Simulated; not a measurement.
Results of a calculation; reference values are marked as such.
Pm2+, 59 electrons, occupied as [Kr] 4d10 4f5 5s2 5p4 6p2 (not the ground configuration).

Level of theory: scalar-relativistic Kohn-Sham, SCAN, spin-polarised, spherical densities, finite nucleus; open shells are filled with parallel spins first (spin-orbit coupling, left out, can overturn this in heavy ions); meta-GGA in the generalised Kohn-Sham scheme; Fermi nuclear charge, rms radius 4.962 fm (a radial shooting solver on a logarithmic mesh with Libxc functionals).

Energy parts (eV):
part                      energy
total                 -272636.07
kinetic                290782.68
electron-nucleus      -661442.93
Hartree                104261.37
exchange-correlation    -6237.20

Orbitals (lengths in bohr, moments of r in powers of bohr; r(max) is where P^2 peaks):
orbital  occ.  eigenvalue (eV)      <r^4>   <1/r>   r(max)
1s up       1        -45113.71  1.419e-06   67.42  0.01479
1s down     1        -45113.53  1.419e-06   67.42  0.01479
2s up       1        -7376.998  0.0002294   15.61  0.08370
2s down     1        -7376.860  0.0002294   15.61  0.08371
2p up       3        -6586.597  0.0001698   14.67  0.06763
2p down     3        -6586.406  0.0001698   14.67  0.06763
3s up       1        -1637.590   0.009044   5.709   0.2382
3s down     1        -1635.628   0.009009   5.714   0.2381
3p up       3        -1387.531   0.009490   5.380   0.2335
3p down     3        -1385.470   0.009446   5.385   0.2335
3d up       5        -1045.176   0.007754   5.097   0.1921
3d down     5        -1043.433   0.007702   5.103   0.1920
4s up       1        -351.0366     0.2285   2.382   0.5525
4s down     1        -346.0131     0.2291   2.378   0.5523
4p up       3        -268.6100     0.3005   2.194   0.5764
4p down     3        -263.5129     0.3007   2.192   0.5763
4d up       5        -152.0926     0.4944   1.921   0.6030
4d down     5        -146.6423     0.4950   1.921   0.6029
5s up       1         -68.6979      6.962  0.9432    1.275
5s down     1         -63.7783      7.552  0.9254    1.282
5p up       3         -47.8481      12.25  0.8176    1.429
5p down     1         -43.3090      13.28  0.7990    1.453
4f up       5         -28.6832      3.435   1.361   0.6354
6p up       2         -14.1923      375.5  0.3278    3.595

The highest occupied level is 6p up at -14.192 eV. Summed over all electrons, <r^2> = 65.17 bohr^2, which gives a Langevin (diamagnetic) susceptibility term of -51.6 x 10^-6 cm^3/mol. Spin moment in Bohr magnetons: 9. The electron density at the nucleus is 5.136e+05 e/bohr^3 (large components only). The density falls to 0.001 e/bohr^3 at r = 5.11 bohr. The spin density at the nucleus is 3.69 e/bohr^3 (1s -0.61, 2s -0.43, 3s -10.57, 4s 5.45, 5s 9.85).

Empty levels of this run are not shown, since the potential may be unsettled where no density lies.

Cost: the run behind this took 0.32 s of wall time on one thread (processor not recorded).
